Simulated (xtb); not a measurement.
A geometry relaxed with GFN2-xTB run with xtb, charge 0, multiplicity 1:

```xyz
7

B      2.4647    -0.0084    -0.0231
C      1.1017    -0.1335    -0.0527
B     -0.2762    -0.1358    -0.0402
B     -1.8754    -0.0079     0.0070
H      3.5977     0.1597     0.0492
H     -2.3937     1.0405     0.1396
H     -2.6188    -0.9145    -0.0798
```

Question: Write the SMILES and the bond lengths and angles.

Answer: `B=C=BB`
Bonded distances (Å): B1–C2 1.369, B1–H5 1.148, C2–B3 1.378, B3–B4 1.605, B4–H6 1.177, B4–H7 1.176. Angles (°): C2–B1–H5 176.0, B1–C2–B3 174.6, C2–B3–B4 175.2, B3–B4–H6 120.9, B3–B4–H7 124.5, H6–B4–H7 114.6.
